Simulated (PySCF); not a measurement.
Br$_{4}$Hf, singlet, geometry from GFN2-xTB (such geometries of metal compounds can be far from the true shape) (core potentials on Hf). Base run: DF-HF/def2-SVP in PySCF.

The PySCF input:
```python
from pyscf import gto, scf

mol = gto.M(
    atom='''
Hf   -0.000000   -0.000000    0.000000
Br    1.956449   -0.567642   -1.435489
Br    0.757430    0.302432    2.354862
Br   -1.043284    2.111477   -0.814716
Br   -1.670594   -1.846267   -0.104657
''',
    basis='def2-svp',
    ecp={'Hf': 'def2-svp'},
    charge=0,
    spin=0,
    verbose=4,
)

mf = scf.RHF(mol)
mf = mf.density_fit(auxbasis='def2-universal-jkfit')
mf.kernel()
mf.analyze()
```

Variants of this job, named by their change:

```
change                                                            ΔE vs base (kcal/mol)  <S^2>  SCF cycles        outcome
----------------------------------------------------------------  ---------------------  -----  ----------  -------------
base                                                                              0.000  0.000          10      converged
charge = -1; multiplicity = 2                                                       ___    ___          19      converged
charge = 1; multiplicity = 2                                                      253.0  0.838          40      converged
charge = 0; multiplicity = 3                                                          -      -          50  not converged
charge = -1; multiplicity = 2; reference = restricted open-shell                 -18.02  0.750          21      converged
charge = 0; multiplicity = 5                                                      235.4  6.021          45      converged
charge = 1; multiplicity = 4; reference = restricted open-shell                       -      -          50  not converged
charge = 1; multiplicity = 2; reference = restricted open-shell                     ___  0.750          25      converged
reference = unrestricted                                                          0.000  0.000          10      converged
charge = 1; multiplicity = 4                                                          -      -          50  not converged
charge = 2; multiplicity = 1                                                      656.1  0.000          29      converged
```

Task: Some entries are withheld; supply them.

Result: 
- charge = -1; multiplicity = 2, ΔE vs base (kcal/mol): -19.23
- charge = -1; multiplicity = 2, <S^2>: 0.754
- charge = 1; multiplicity = 2; reference = restricted open-shell, ΔE vs base (kcal/mol): 259.9

Open shells are given as the SCF converged; they aren't shown to be the lowest states, and a large step between rows can be another state.

All states are at the same geometry, so the differences are vertical. Another spin state of an ion may lie lower. Anions depend strongly on diffuse functions, and one that lies above the neutral species isn't bound at this level. A row whose <S^2> is well above S(S+1) is a mixture of spin states.
